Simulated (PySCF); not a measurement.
Someone meant to run PySCF with SVWN5/3-21G on C$_{6}$H$_{13}$, doublet, at a GFN2-xTB geometry.

PySCF was given this input:
```python
from pyscf import gto, scf, dft

mol = gto.Mole()
mol.atom = '''
    C    -2.22365079    0.70953404    0.25017021
    C    -1.74987497   -0.60924037   -0.39374897
    C    -0.34165507   -0.54364901   -0.83997967
    C     0.78500871   -1.04060170   -0.02143664
    C     1.96830218   -0.06167243    0.03185635
    C     1.59622970    1.23481547    0.73872037
    H    -1.62679024    0.93337737    1.13064456
    H    -2.12218896    1.53063301   -0.45553397
    H    -3.26743735    0.63117922    0.54592214
    H    -1.87352048   -1.41183918    0.33789918
    H    -2.40379414   -0.81670871   -1.24687253
    H    -0.11717209   -0.05448142   -1.77331812
    H     0.44039954   -1.25577448    0.99342040
    H     1.16351161   -1.98728287   -0.43922555
    H     2.29388972    0.15908079   -0.98682227
    H     2.80203965   -0.53645198    0.55413859
    H     0.77028189    1.71919203    0.22334346
    H     1.29207285    1.03595780    1.76449397
    H     2.44254933    1.91800254    0.75842048
'''
mol.basis = '3-21g'
mol.spin = 1
mol.verbose = 4
mol.build()

mf = dft.UKS(mol)
mf.xc = 'lda,vwn'
mf.kernel
print('E =', mf.e_tot)
```

What the program printed (banner, timings and long lists left out):

```
PySCF version 2.14.0

[INPUT] verbose = 4
[INPUT] num. atoms = 19
[INPUT] num. electrons = 49
[INPUT] charge = 0
[INPUT] spin (= nelec alpha-beta = 2S) = 1
[INPUT] symmetry False subgroup None
[INPUT] Mole.unit = angstrom
[INPUT] Symbol           X                Y                Z      unit          X                Y                Z       unit  Magmom
[INPUT]  1 C     -2.223650790000   0.709534040000   0.250170210000 AA   -4.202090989773   1.340825011656   0.472753181425 Bohr   0.0
[INPUT]  2 C     -1.749874970000  -0.609240370000  -0.393748970000 AA   -3.306784445532  -1.151297443329  -0.744077715130 Bohr   0.0
[INPUT]  3 C     -0.341655070000  -0.543649010000  -0.839979670000 AA   -0.645634511369  -1.027347736791  -1.587331526503 Bohr   0.0
[INPUT]  4 C      0.785008710000  -1.040601700000  -0.021436640000 AA    1.483451467298  -1.966452217757  -0.040509378631 Bohr   0.0
[INPUT]  5 C      1.968302180000  -0.061672430000   0.031856350000 AA    3.719552050584  -0.116544002136   0.060199776828 Bohr   0.0
[INPUT]  6 C      1.596229700000   1.234815470000   0.738720370000 AA    3.016436964897   2.333463052676   1.395979181937 Bohr   0.0
[INPUT]  7 H     -1.626790240000   0.933377370000   1.130644560000 AA   -3.074188015715   1.763827600167   2.136608562629 Bohr   0.0
[INPUT]  8 H     -2.122188960000   1.530633010000  -0.455533970000 AA   -4.010355918976   2.892477186119  -0.860834443736 Bohr   0.0
[INPUT]  9 H     -3.267437350000   0.631179220000   0.545922140000 AA   -6.174561720675   1.192755861317   1.031643329936 Bohr   0.0
[INPUT] 10 H     -1.873520480000  -1.411839180000   0.337899180000 AA   -3.540440595964  -2.667989382131   0.638536907915 Bohr   0.0
[INPUT] 11 H     -2.403794140000  -0.816708710000  -1.246872530000 AA   -4.542512584434  -1.543355785447  -2.356247593944 Bohr   0.0
[INPUT] 12 H     -0.117172090000  -0.054481420000  -1.773318120000 AA   -0.221423159543  -0.102954962677  -3.351085578529 Bohr   0.0
[INPUT] 13 H      0.440399540000  -1.255774480000   0.993420400000 AA    0.832234515984  -2.373069841418   1.877292482556 Bohr   0.0
[INPUT] 14 H      1.163511610000  -1.987282870000  -0.439225550000 AA    2.198718285652  -3.755420356340  -0.830015996411 Bohr   0.0
[INPUT] 15 H      2.293889720000   0.159080790000  -0.986822270000 AA    4.334823330755   0.300619124779  -1.864823823922 Bohr   0.0
[INPUT] 16 H      2.802039650000  -0.536451980000   0.554138590000 AA    5.295087528672  -1.013747321181   1.047170170153 Bohr   0.0
[INPUT] 17 H      0.770281890000   1.719192030000   0.223343460000 AA    1.455621810812   3.248802092235   0.422057971113 Bohr   0.0
[INPUT] 18 H      1.292072850000   1.035957800000   1.764493970000 AA    2.441663819486   1.957676518607   3.334410351747 Bohr   0.0
[INPUT] 19 H      2.442549330000   1.918002540000   0.758420480000 AA    4.615749279440   3.624499506820   1.433206994461 Bohr   0.0

nuclear repulsion = 244.445485285471
number of shells = 56
number of NR pGTOs = 129
number of NR cGTOs = 80
basis = 3-21g
ecp = {}
E = 0
```

Problem. Find the mistake and give the fix.

Solution. mf.kernel was named but not called. No SCF is run; the script ends without an error and prints an energy of 0. Mend: mf.kernel().
```diff
 mf.xc = 'lda,vwn'
-mf.kernel
-print('E =', mf.e_tot)
+mf.kernel()
+mf.analyze()
```
The mended run converges to -232.87472 Eh.
